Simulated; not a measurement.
Species: Pm+. Configuration: [Xe] 4f5 6s1.

All-electron calculation, scalar-relativistic Kohn-Sham, AM05, spin-polarised, spherical densities, point nucleus; open shells are filled with parallel spins first (spin-orbit coupling, left out, can overturn this in heavy ions). Program: a radial shooting solver on a logarithmic mesh with Libxc functionals.

Energy parts (Ry):
part                       energy
total                 -20027.4757
kinetic                21358.4870
electron-nucleus      -48688.0908
Hartree                 7745.9260
exchange-correlation    -443.7979

Orbitals (lengths in bohr, moments of r in powers of bohr):
| orbital | occ. | eigenvalue (Ry) | <1/r> |
|---|---|---|---|
| 1s up | 1 | -3306.585 | 67.39 |
| 1s down | 1 | -3306.584 | 67.39 |
| 2s up | 1 | -538.0128 | 15.58 |
| 2s down | 1 | -538.0095 | 15.58 |
| 2p up | 3 | -480.6342 | 14.66 |
| 2p down | 3 | -480.6318 | 14.66 |
| 3s up | 1 | -117.6347 | 5.687 |
| 3s down | 1 | -117.5237 | 5.692 |
| 3p up | 3 | -99.62149 | 5.369 |
| 3p down | 3 | -99.51109 | 5.374 |
| 3d up | 5 | -74.89719 | 5.098 |
| 3d down | 5 | -74.81121 | 5.102 |
| 4s up | 1 | -23.78878 | 2.387 |
| 4s down | 1 | -23.51700 | 2.388 |
| 4p up | 3 | -17.87760 | 2.198 |
| 4p down | 3 | -17.60476 | 2.198 |
| 4d up | 5 | -9.53195 | 1.924 |
| 4d down | 5 | -9.25710 | 1.924 |
| 4f up | 5 | -0.68038 | 1.317 |
| 4f down | 0 | -0.43920 | 1.271 |
| 5s up | 1 | -3.58387 | 0.9248 |
| 5s down | 1 | -3.41011 | 0.9103 |
| 5p up | 3 | -2.15646 | 0.7787 |
| 5p down | 3 | -2.02104 | 0.7637 |
| 6s up | 1 | -0.63991 | 0.3216 |

The highest occupied level is 6s up at -8.706 eV. The density falls to 0.001 e/bohr^3 at r = 4.55 bohr. For comparison, the ionisation energy in NIST's Atomic Spectra Database is 10.94 eV (semi-empirical). In exact Kohn-Sham theory the highest level is minus the ionisation energy, but local and semilocal functionals leave it too shallow, through self-interaction and a potential that decays too fast; potentials with the right tail come closer. Summed over all electrons, <r^2> = 58.88 bohr^2, which gives a Langevin (diamagnetic) susceptibility term of -46.6 x 10^-6 cm^3/mol.

Time and hardware: the run behind this took 0.32 s of wall time on one thread (processor not recorded).
